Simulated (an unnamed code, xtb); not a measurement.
## Isomers of C3H10SSi in order of energy

5 gas-phase structures of C3H10SSi, from a drawn sample of its isomers (lower ones may exist). Each was relaxed with GFN2-xTB; where two conformers were screened, the lower at r2SCAN-D4/def2-SVP is listed:

A. `CC(C)S[SiH3]`, a singlet
B. `CC(C)[SiH2]S`, a singlet
C. `[SiH3]CCCS`, a singlet
D. `CSCC[SiH3]`, a singlet
E. `CCCS[SiH3]`, a singlet

Q: Estimate their order in r2SCAN-D4/def2-SVP energy at these geometries, lowest first.

A: Calculated order at r2SCAN-D4/def2-SVP: B (0.0), A (38.6), E (45.2), C (107.3), D (114.3) kJ/mol.

Energies above the lowest of each column, in kJ/mol; the last columns are at PBE0-D3(BJ)/def2-SVP geometries and were run for some of them only (a dash: not run or not comparable):

```tsv
structure	GFN2-xTB	HF/STO-3G	r2SCAN-D4/def2-SVP	PBE0-D3(BJ)/def2-SVP	CCSD(T)/def2-SVP + ΔMP2/def2-TZVPP
B	17.7	0.0	0.0	0.0	0.0
A	0.0	25.4	38.6	39.7	36.6
E	3.9	23.0	45.2	43.6	44.5
C	100.8	80.2	107.3	–	–
D	111.5	68.8	114.3	–	–
```

CCSD(T)/def2-SVP + ΔMP2/def2-TZVPP puts B lowest of those it was run on; GFN2-xTB picks A. Flexible structures stand in one conformer each, not always the lowest. Frequencies (GFN2-xTB) were run for A, B, E alone. ΔMP2 is the change of the MP2 energy from the smaller to the larger basis.

Over these structures GFN2-xTB departs from r2SCAN-D4/def2-SVP by 20.5 kJ/mol on average once a common shift is removed. The r2SCAN-D4/def2-SVP energy: about 3.3 s on a shared host (unnamed code).

Hardware used for the timed runs behind this: 2 threads of Arm Neoverse V1. The machines were shared, and the unnamed code was a development build.
